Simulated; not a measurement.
ClGeH6NSi (`N[SiH2][GeH2][Cl]`). Charge 0, multiplicity 1.

```xyz
10

N    -1.480   -0.840   -0.775
Si    0.018   -1.017    0.045
Ge    0.990    1.088    0.646
Cl    0.780    2.255   -1.189
H    -2.316   -0.690   -0.232
H    -1.504   -0.286   -1.618
H     1.001   -1.690   -0.842
H    -0.215   -1.826    1.270
H     0.233    1.895    1.717
H     2.494    1.111    0.977
```

List the harmonic frequencies (cm⁻¹, unscaled) at PBE0-D4/def2-TZVP. (Best estimate.)

The calculation gave: 46, 78, 162, 179, 336, 370, 405, 456, 494, 631, 688, 728, 836, 850, 878, 916, 924, 1585, 2129, 2140, 2218, 2230, 3591, 3683.

Is this a minimum?

Yes, all 24 modes are real.

Give the ideal-gas thermochemistry at 298.15 K and 1 bar (rigid rotor, harmonic oscillator; point group C1, symmetry number 1).

Zero-point energy 158.8 kJ/mol; H(298) − E = 181.9 kJ/mol; entropy 374.4 J/(mol·K), of which translation 171.9, rotation 117.8, vibration 84.7; G(298) − E = 70.3 kJ/mol. Modes under 100 cm⁻¹ are hindered rotations or soft bends, so the harmonic entropy is rough.

And at 400, 500, 600, 800 and 1000 K?


| T (K) | H − E (kJ/mol) | S (J/mol/K) | G − E (kJ/mol) |
| --- | --- | --- | --- |
| 400 | 194.9 | 411.8 | 30.2 |
| 500 | 209.3 | 444.0 | -12.6 |
| 600 | 225.0 | 472.4 | -58.5 |
| 800 | 259.0 | 521.3 | -158.0 |
| 1000 | 295.8 | 562.3 | -266.5 |

Wall times of runs on this molecule (10 atoms): PBE0-D4/def2-TZVP relaxation, 27 s; PBE0-D4/def2-TZVP vibrational analysis, 1.9 min. They ran on 4 threads of Arm Neoverse V2. The hosts were shared with other jobs. The program was a development build.
